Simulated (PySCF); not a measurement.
## What settings do to a single point of [Eu(CN)2]+

The sound run of [Eu(CN)2]+ (singlet in the valence; each metal's 4f electrons, 6 of them, lie in its core potential, out of spins and levels) uses PySCF 2.14.0, RKS r2SCAN, Eu lcecp-1-SVP with ECP52, C def2-SVP, N def2-SVP; non-relativistic Hamiltonian with scalar-relativistic core potentials where named; density fitting; no spin-orbit coupling, grid (50, 194), threshold 1e-8 Eh and 55 cycles, at the relaxed geometry:

```xyz
5

Eu   -0.7388    0.9925    0.0000
C     0.0557   -0.0749    1.8646
N     0.4311   -0.5792    2.8561
C     0.0557   -0.0749   -1.8646
N     0.4311   -0.5792   -2.8561
```

There Eu1 has a Mulliken charge of 1.60 e and the dipole about the centre of mass is 8.30 D. Each run below changes one thing and starts from free metal ions and neutral atoms unless it says otherwise; with 55 cycles, smearing, a level shift and second-order steps follow where DIIS fails, and their cycles count. Energy shifts count from the sound run. On f atoms grids over 110 angular points are at least (60, 302).

| change | outcome | cycles | energy shift (eV) | largest force component (eV/Å) | charge on Eu1 (e) | dipole about the centre of mass (D) |
| --- | --- | --- | --- | --- | --- | --- |
| charge changed by -3, spin kept, limit 92 cycles | refused | – | – | – | – | – |

One further run converged with energy shift (eV) 2.48, largest force component (eV/Å) 8.66, charge on Eu1 (e) 1.72, dipole about the centre of mass (D) 9.38. Which change was it?
A. grid (30, 86)
B. start from the bare core Hamiltonian, limit 91 cycles
C. all coordinates × 1.12

C.

And the other changes listed?


| change | outcome | cycles | energy shift (eV) | largest force component (eV/Å) | charge on Eu1 (e) | dipole about the centre of mass (D) |
| --- | --- | --- | --- | --- | --- | --- |
| grid (30, 86) | converged | 9 | -0.0743 | 0.06 | 1.60 | 8.30 |
| start from the bare core Hamiltonian, limit 91 cycles | converged | 13 | 0.0000 | 0.00 | 1.60 | 8.30 |

Forces carry noise of the integration grid, about 0.01 to 0.03 eV/Å.

No frequency check is given that shows the relaxed geometry to be a minimum. An lcecp potential fixes the number of 4f electrons, so in runs with it no electron can move into or out of that shell.

Time and hardware: 5 of the runs behind this (PySCF; inputs of 5 atoms) took 3 s to 2 min of wall time each (median 5.3 s), on 2 threads of Arm Neoverse V1. The hosts were shared with other jobs.
